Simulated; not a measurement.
The gradient vanishes at this geometry of C3H7Al, reached from a start meant as C3H7Al.

```xyz
11

C      1.2787    -0.6739     0.0083
C      0.7224     0.5643     0.0647
Al    -1.2308    -0.3808    -0.5515
C     -0.4923     0.9182     0.8025
H      1.0224    -1.4495     0.7213
H      2.0821    -0.8902    -0.6823
H      1.0694     1.2913    -0.6667
H     -0.7463     1.9713     0.7953
H     -1.6318    -1.7920     0.0252
H     -0.5897     0.4674     1.7882
H     -1.5024     0.0792    -2.0356
```
Charge 0, spin multiplicity 1.

Problem. Minimum or saddle, according to B3LYP (VWN5)/def2-TZVP, restricted?

Solution. Minimum. Vibrational wavenumbers (cm⁻¹): 104, 318, 356, 425, 457, 533 (the lowest ones). Another start of this set ends 31.99 kJ/mol lower at this level (the intended structure, SMILES C=[CH][AlH][CH3]; Cs).
